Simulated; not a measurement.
Reaction (redistribution): `C[SiH2][BH][ZnH]` + `CB(C)C` → `C[B](C)[ZnH]` + `CB[SiH2]C`

Calculated with an electronic-structure code (gas phase, PBE0-D4/def2-TZVP geometries, no zero-point term in ΔE). CCSD(T)/CBS is the MP2 limit (def2-TZVPP, def2-QZVPP) plus CCSD(T) − MP2 in def2-TZVPP, frozen cores. Functionals use def2-TZVPP. Scalar relativity is left out up to krypton. Each species was taken in one conformer, which may not be the lowest.

```
             level  ΔE (kJ/mol)  difference from CCSD(T)/CBS
         r2SCAN-D4         18.6                         -1.6
           PBE0-D4         17.6                         -2.6
           ωB97X-V         19.1                         -1.1
           ωB97M-V         18.7                         -1.5
               PBE         13.9                         -6.3
            r2SCAN         18.5                         -1.7
SCS-MP2/def2-TZVPP         19.5                         -0.7
     HF/def2-QZVPP         24.9                          4.7
      HF/CBS(def2)         24.9                          4.7
     MP2/CBS(def2)         18.7                         -1.5
       CCSD(T)/CBS         20.2                            0
```

Largest T1 diagnostic among the species: 0.014.

From PBE to PBE0 (25 % exact exchange), in def2-TZVPP and without D4, ΔE moves by +3.4 kJ/mol. In def2-TZVPP, CCSD(T) changes the Hartree–Fock value by −3.9 kJ/mol (the triples alone add −1.1 kJ/mol) and MP2 by −5.4 kJ/mol.

Wall-clock times of runs on species here (11 to 13 atoms): PBE0-D4/def2-TZVPP single point (4 runs), 1.4 to 4 s each; wB97X-V/def2-TZVPP single point (4 runs), 4 to 10 s each; MP2/def2-QZVPP single point (2 runs), 12 to 17 s each; PBE0-D4/def2-TZVP vibrational analysis (2 runs), 69 s to 2.2 min each. They ran on 4 threads of various Arm Neoverse and Intel Xeon processors (where recorded). Some hosts were shared, and the program was a development build.
